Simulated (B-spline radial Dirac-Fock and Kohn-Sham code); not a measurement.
L1 emission of Mt⁷⁺

System: Mt⁷⁺, configuration [Rn] 5f14 6d2 (predicted ground configuration).

The run's input, task.json:

```json
{"items": [{
  "Z": 109,
  "q": 7,
  "cfg": [[1, 0, 2], [2, 0, 2], [2, 1, 6], [3, 0, 2], [3, 1, 6], [3, 2, 10], [4, 0, 2], [4, 1, 6], [4, 2, 10], [4, 3, 14], [5, 0, 2], [5, 1, 6], [5, 2, 10], [5, 3, 14], [6, 0, 2], [6, 1, 6], [6, 2, 2]],
  "A": 277,
  "rrms": 6.0196,
  "do": ["binding", "quiet", "decay"],
  "holes": ["K", "L1", "L2", "L3", "M1", "M2", "M3", "M4", "M5", "N1", "N2", "N3", "N4", "N5", "N6", "N7"]
}]}
```

Command: `python xray_run.py task.json out`

Level of theory: a relativistic independent-particle model: LDA orbitals of the hole state, radiative multipoles to third order, Auger rates from the Coulomb interaction with a continuum orbital, Dirac-Fock energies; a B-spline atomic structure program.

| line | multipole | energy (eV) | width (meV) | share (%) |
| --- | --- | --- | --- | --- |
| L1-L3 | E1 | 10241.2 | 910 | 14.8 |
| Lβ4 | E1 | 26684.1 | 2320 | 37.6 |
| Lβ3 | E1 | 28903.4 | 1060 | 17.1 |
| L1-M4 | E2 | 29660.4 | 152 | 2.47 |
| L1-M5 | E2 | 30049.4 | 223 | 3.61 |
| Lγ2 | E1 | 33285.5 | 650 | 10.5 |
| Lγ3 | E1 | 33915.1 | 391 | 6.34 |
| L1-N4 | E2 | 34283.5 | 30.1 | 0.488 |
| L1-N5 | E2 | 34388.4 | 48.6 | 0.788 |
| L1-N6 | E3 | 34873.5 | 0.865 | 0.0140 |
| L1-N7 | E3 | 34903.2 | 1.02 | 0.0166 |
| L1-O2 | E1 | 35189.3 | 185 | 3.00 |
| Lγ4 | E1 | 35362.4 | 116 | 1.88 |
| L1-O4 | E2 | 35517.5 | 6.87 | 0.111 |
| L1-O5 | E2 | 35542.8 | 11.2 | 0.182 |
| L1-P2 | E1 | 35702.6 | 40.4 | 0.654 |
| L1-P3 | E1 | 35740.2 | 24.2 | 0.393 |

The listed lines hold 100.0 % of the radiative rate. The radiative width is 6.17 eV in the length form and 6.23 eV in the velocity form; the two differ because the transition energies are not eigenvalue differences of the potential that gave the orbitals.

Values without a named source are computed, but for edge energies of neutral atoms, which are taken from tables.
